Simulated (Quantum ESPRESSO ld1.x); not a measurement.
Input file for ld1.x (Quantum ESPRESSO 7.5):

```
 &input
    zed=88.0,
    iswitch=1,
    rel=2,
    dft='PZ',
    config='[Rn] 7s0.5 7p1.5',
    rel_dist='energy',
    verbosity='high',
    lsmall=.true.,
    prefix='ld1',
    max_out_wfc=37,
    file_charge='ld1.rho',
 /
```

It prints (banner and zero overlaps left out):

```
     Program LD1 v.7.5 starts

 classical turning point too close to mesh           7           1           1
 classical turning point too close to mesh           7           1          -2
     --------------------------- All-electron run ----------------------------

     dirac relativistic calculation

     atomic number is 88.00
     dft =PZ   lsd =0 sic =0 latt =0  beta=0.20 tr2=1.0E-14
     Exchange-correlation= PZ
                           (   1   1   0   0   0   0   0)
     mesh =2137 r(mesh) = 100.55081 a.u. xmin = -8.00 dx = 0.00800
     1 Ry =  13.60569312 eV, c = 137.03599908

     n l j   nl                  e(Ry)          e(Ha)          e(eV)
     Spin orbit split results
     1 0 0.5 1S 1( 2.00)   -7639.916775985   -3819.958387992-103946.3631393
     2 0 0.5 2S 1( 2.00)   -1402.750622578    -701.375311289 -19085.3944989
     2 1 0.5 2P 1( 2.00)   -1350.756233585    -675.378116793 -18377.9747981
     2 1 1.5 2P 1( 4.00)   -1124.859732907    -562.429866454 -15304.4963324
     3 0 0.5 3S 1( 2.00)    -347.931958070    -173.965979035  -4733.8554492
     3 1 0.5 3P 1( 2.00)    -324.337117089    -162.168558545  -4412.8312835
     3 1 1.5 3P 1( 4.00)    -272.922953469    -136.461476735  -3713.3059511
     4 0 0.5 4S 1( 2.00)     -85.358908776     -42.679454388  -1161.3671181
     4 1 0.5 4P 1( 2.00)     -74.893277277     -37.446638639  -1018.9749476
     4 1 1.5 4P 1( 4.00)     -61.784837464     -30.892418732   -840.6255382
     3 2 1.5 3D 1( 4.00)    -234.913898394    -117.456949197  -3196.1664119
     3 2 2.5 3D 1( 6.00)    -224.249427102    -112.124713551  -3051.0688882
     5 0 0.5 5S 1( 2.00)     -17.860048502      -8.930024251   -242.9983391
     5 1 0.5 5P 1( 2.00)     -13.960585009      -6.980292504   -189.9434354
     5 1 1.5 5P 1( 4.00)     -11.064322553      -5.532161276   -150.5377773
     4 2 1.5 4D 1( 4.00)     -44.929482102     -22.464741051   -611.2967457
     4 2 2.5 4D 1( 6.00)     -42.495371299     -21.247685649   -578.1789810
     6 0 0.5 6S 1( 2.00)      -2.682758075      -1.341379037    -36.5007831
     5 2 1.5 5D 1( 4.00)      -5.419411363      -2.709705682    -73.7348479
     5 2 2.5 5D 1( 6.00)      -5.009332519      -2.504666260    -68.1554410
     4 3 2.5 4F 1( 6.00)     -20.407296726     -10.203648363   -277.6554167
     4 3 3.5 4F 1( 8.00)     -19.802035437      -9.901017718   -269.4204174
     6 1 0.5 6P 1( 2.00)      -1.647802331      -0.823901166    -22.4194928
     6 1 1.5 6P 1( 4.00)      -1.225423594      -0.612711797    -16.6727374
     7 0 0.5 7S 1( 0.50)      -0.312673522      -0.156336761     -4.2541400
     7 1 0.5 7P 1( 1.50)      -0.150057834      -0.075028917     -2.0416408
     7 1 1.5 7P 1( 0.00)      -0.116179260      -0.058089630     -1.5806994
     Averaged results
     1 0     1S 1( 2.00)   -7639.916775985   -3819.958387992-103946.3631393
     2 0     2S 1( 2.00)   -1402.750622578    -701.375311289 -19085.3944989
     2 1     2P 1( 6.00)   -1200.158566467    -600.079283233 -16328.9891543
     3 0     3S 1( 2.00)    -347.931958070    -173.965979035  -4733.8554492
     3 1     3P 1( 6.00)    -290.061008009    -145.030504005  -3946.4810619
     4 0     4S 1( 2.00)     -85.358908776     -42.679454388  -1161.3671181
     4 1     4P 1( 6.00)     -66.154317402     -33.077158701   -900.0753413
     3 2     3D 1(10.00)    -228.515215619    -114.257607809  -3109.1078976
     5 0     5S 1( 2.00)     -17.860048502      -8.930024251   -242.9983391
     5 1     5P 1( 6.00)     -12.029743371      -6.014871686   -163.6729967
     4 2     4D 1(10.00)     -43.469015620     -21.734507810   -591.4260869
     6 0     6S 1( 2.00)      -2.682758075      -1.341379037    -36.5007831
     5 2     5D 1(10.00)      -5.173364057      -2.586682028    -70.3872038
     4 3     4F 1(14.00)     -20.061433132     -10.030716566   -272.9497028
     6 1     6P 1( 6.00)      -1.366216506      -0.683108253    -18.5883225
     7 0     7S 1( 0.50)      -0.312673522      -0.156336761     -4.2541400
     7 1     7P 1( 1.50)      -0.127472118      -0.063736059     -1.7343465

     final scf error:  3.7E-15 reached in  26 iterations

     Etot =  -50074.561331 Ry,  -25037.280666 Ha, -681299.114742 eV

     Ekin =   60051.305709 Ry,   30025.652855 Ha,  817039.637116 eV
     Encl = -128159.866429 Ry,  -64079.933214 Ha,-1743703.813316 eV
     Eh   =   18891.337956 Ry,    9445.668978 Ha,  257029.746913 eV
     Exc  =    -857.338568 Ry,    -428.669284 Ha,  -11664.685454 eV

     normalization and overlap integrals

     s(1S/1S) =  1.000000  <r> =   0.0146  <r2> =    0.0003  r(max) =   0.0088
     LC norm =  0.88502433 + SC norm =  0.11497567 =  1.00000000
     s(2S/2S) =  1.000000  <r> =   0.0604  <r2> =    0.0044  r(max) =   0.0515
     LC norm =  0.97314491 + SC norm =  0.02685509 =  1.00000000
     s(2P/2P) =  1.000000  <r> =   0.0492  <r2> =    0.0031  r(max) =   0.0380
     LC norm =  0.97303302 + SC norm =  0.02696698 =  1.00000000
     s(2P/2P) =  1.000000  <r> =   0.0589  <r2> =    0.0042  r(max) =   0.0457
     LC norm =  0.97681641 + SC norm =  0.02318359 =  1.00000000
     s(3S/3S) =  1.000000  <r> =   0.1573  <r2> =    0.0284  r(max) =   0.1458
     LC norm =  0.99085436 + SC norm =  0.00914564 =  1.00000000
     s(3P/3P) =  1.000000  <r> =   0.1481  <r2> =    0.0257  r(max) =   0.1357
     LC norm =  0.99090116 + SC norm =  0.00909884 =  1.00000000
     s(3P/3P) =  1.000000  <r> =   0.1656  <r2> =    0.0319  r(max) =   0.1530
     LC norm =  0.99201228 + SC norm =  0.00798772 =  1.00000000
     s(4S/4S) =  1.000000  <r> =   0.3438  <r2> =    0.1336  r(max) =   0.3271
     LC norm =  0.99674305 + SC norm =  0.00325695 =  1.00000000
     s(4P/4P) =  1.000000  <r> =   0.3431  <r2> =    0.1341  r(max) =   0.3220
     LC norm =  0.99684156 + SC norm =  0.00315844 =  1.00000000
     s(4P/4P) =  1.000000  <r> =   0.3789  <r2> =    0.1631  r(max) =   0.3572
     LC norm =  0.99727482 + SC norm =  0.00272518 =  1.00000000
     s(3D/3D) =  1.000000  <r> =   0.1432  <r2> =    0.0241  r(max) =   0.1184
     LC norm =  0.99211645 + SC norm =  0.00788355 =  1.00000000
     s(3D/3D) =  1.000000  <r> =   0.1484  <r2> =    0.0257  r(max) =   0.1223
     LC norm =  0.99240166 + SC norm =  0.00759834 =  1.00000000
     s(5S/5S) =  1.000000  <r> =   0.7318  <r2> =    0.5991  r(max) =   0.6884
     LC norm =  0.99901012 + SC norm =  0.00098988 =  1.00000000
     s(5P/5P) =  1.000000  <r> =   0.7674  <r2> =    0.6621  r(max) =   0.7108
     LC norm =  0.99910131 + SC norm =  0.00089869 =  1.00000000
     s(5P/5P) =  1.000000  <r> =   0.8496  <r2> =    0.8111  r(max) =   0.7887
     LC norm =  0.99924425 + SC norm =  0.00075575 =  1.00000000
     s(4D/4D) =  1.000000  <r> =   0.3781  <r2> =    0.1649  r(max) =   0.3460
     LC norm =  0.99747823 + SC norm =  0.00252177 =  1.00000000
     s(4D/4D) =  1.000000  <r> =   0.3891  <r2> =    0.1744  r(max) =   0.3544
     LC norm =  0.99758535 + SC norm =  0.00241465 =  1.00000000
     s(6S/6S) =  1.000000  <r> =   1.6733  <r2> =    3.1327  r(max) =   1.5199
     LC norm =  0.99978072 + SC norm =  0.00021928 =  1.00000000
     s(5D/5D) =  1.000000  <r> =   0.9794  <r2> =    1.0934  r(max) =   0.8682
     LC norm =  0.99943162 + SC norm =  0.00056838 =  1.00000000
     s(5D/5D) =  1.000000  <r> =   1.0108  <r2> =    1.1648  r(max) =   0.8964
     LC norm =  0.99946294 + SC norm =  0.00053706 =  1.00000000
     s(4F/4F) =  1.000000  <r> =   0.3851  <r2> =    0.1749  r(max) =   0.3069
     LC norm =  0.99793083 + SC norm =  0.00206917 =  1.00000000
     s(4F/4F) =  1.000000  <r> =   0.3907  <r2> =    0.1800  r(max) =   0.3093
     LC norm =  0.99797424 + SC norm =  0.00202576 =  1.00000000
     s(6P/6P) =  1.000000  <r> =   1.9078  <r2> =    4.1032  r(max) =   1.6865
     LC norm =  0.99983235 + SC norm =  0.00016765 =  1.00000000
     s(6P/6P) =  1.000000  <r> =   2.1650  <r2> =    5.2933  r(max) =   1.8864
     LC norm =  0.99986955 + SC norm =  0.00013045 =  1.00000000
     s(7S/7S) =  1.000000  <r> =   4.5482  <r2> =   23.3294  r(max) =   3.9380
     LC norm =  0.99997078 + SC norm =  0.00002922 =  1.00000000
     s(7P/7P) =  1.000000  <r> =   5.9053  <r2> =   39.4869  r(max) =   5.0463
     LC norm =  0.99998365 + SC norm =  0.00001635 =  1.00000000
     s(7P/7P) =  1.000000  <r> =   6.6522  <r2> =   49.9461  r(max) =   5.7354
     LC norm =  0.99998707 + SC norm =  0.00001293 =  1.00000000

     LC charge = 87.33354774 + SC charge =  0.66645226 = 88.00000000

     ------------------------ End of All-electron run ------------------------
```

Run on one thread of a shared host, so times are rough (Intel(R) Xeon(R) Processor @ 2.60GHz): 0.73 s of CPU time, 0.75 s wall, 26 iterations on 2137 mesh points.
